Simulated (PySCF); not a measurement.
BeClHO, SMILES [OH][Be][Cl]. Atoms are numbered in the order given.

```xyz
4

Be     0.0111     0.5853     0.0000
Cl    -0.0083    -1.2321     0.0000
O      0.0859     1.9927     0.0000
H     -0.5895     2.6624     0.0000
```
Charge 0, spin multiplicity 1.

Coordinates come from a PBE0-D3(BJ)/def2-TZVP optimisation. Other conformers were not sampled.

Calculation: M06-2X/def2-TZVPD in PySCF.

ESP charges are fitted to the potential on shells at 1.4 to 2.0 van der Waals radii. Atomic charges (e):

```csv
atom,ESP fit,meta-Löwdin,IAO
Be1,0.62,1.44,1.58
Cl2,-0.30,-0.68,-0.75
O3,-0.70,-1.12,-1.22
H4,0.38,0.36,0.39
```
